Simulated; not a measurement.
An input meant for Eu(fmdH)3 (C₃H₉EuN₆) (charge 0, septet; atoms displaced at random, 0.03 Å in each coordinate).

```yaml
crystal:
  periodic: [false, false, false]
  atoms:
    - {symbol: Eu, position_ang: [-0.140911, 0.176144, -0.011476]}
    - {symbol: N, position_ang: [0.775033, -0.558066, 2.225234]}
    - {symbol: C, position_ang: [2.020217, -0.218597, 1.823245]}
    - {symbol: N, position_ang: [2.191502, 0.547533, 0.684352]}
    - {symbol: H, position_ang: [0.744953, -1.165317, 3.051355]}
    - {symbol: H, position_ang: [2.922271, -0.545057, 2.322868]}
    - {symbol: H, position_ang: [3.218287, 0.729488, 0.503221]}
    - {symbol: N, position_ang: [-2.429641, 0.977201, 0.526743]}
    - {symbol: C, position_ang: [-2.211057, 2.195229, -0.034603]}
    - {symbol: N, position_ang: [-1.047812, 2.399710, -0.520669]}
    - {symbol: H, position_ang: [-3.420870, 0.933584, 0.920307]}
    - {symbol: H, position_ang: [-3.029020, 2.963546, -0.002363]}
    - {symbol: H, position_ang: [-0.932793, 3.420480, -0.942068]}
    - {symbol: N, position_ang: [-0.563439, -2.234239, -0.721656]}
    - {symbol: C, position_ang: [0.190647, -2.027837, -1.797395]}
    - {symbol: N, position_ang: [0.491826, -0.756332, -2.166346]}
    - {symbol: H, position_ang: [-0.733805, -3.191535, -0.438459]}
    - {symbol: H, position_ang: [0.639560, -2.886401, -2.358850]}
    - {symbol: H, position_ang: [1.131061, -0.795969, -2.991081]}
basis:
  gaussian: {orbitals: def2-TZVP, final_grid: {core_spheres: 1, valence_spheres: 1, degree: 5}}
magnetization: {spin_polarized: true, initial_magnetization: 6}
hamiltonian: {xc: {name: r2SCAN}}
```

```sh
$ dft run in.yaml --threads 4 --pin off --events-out ev --progress --plain --max-ram 6963MiB
```

Output, abridged:

```
Functional definition: r2SCAN
basis functions trapped inside cores are left out: 1
2657 factors; their error is unknown
mean field evaluation 1: about -31323.5566 eV, gradient 2.3e2 eV
mean field evaluation 2: about -26851.7368 eV, gradient 1.6e3 eV
mean field evaluation 4: about -28954.6961 eV, gradient 1.1e3 eV
mean field evaluation 8: about -31527.8628 eV, gradient 1.2e1 eV
mean field evaluation 16: about -31529.5379 eV, gradient 1.0e-1 eV
mean field evaluation 32: about -31459.6072 eV, gradient 9.4e-2 eV
mean field evaluation 64: about -31459.4399 eV, gradient 5.5e0 eV
mean field evaluation 96: about -31457.8860 eV, gradient 2.8e1 eV
mean field -31459.60804464 eV, -1156.1192715524 hartree, gradient 2.8e-5 eV, S^2 12.195395; 6 other end points of the search recorded, 0 dependent functions left out
reference -31459.60820680 eV, -1156.1192775116 hartree; 55, 49 occupied and 370, 376 virtual orbitals, 2657 factors
Total energy: -31459.60820680 eV, -1156.1192775116 hartree
```

Q: Something in this input is off. What?

A: The integration grid is far too coarse. The calculation finished and met its thresholds. The result belongs to that input, not to the species as meant. The charge 0 septet is spin-contaminated (final ⟨S²⟩ up to 12.20, 12.00 for a pure state).

Run time: the run behind this (19 atoms in its input) took 2.4 min of wall time on 4 threads of Intel Xeon at 2.7 GHz. The host was shared with other jobs. The program was a development build.
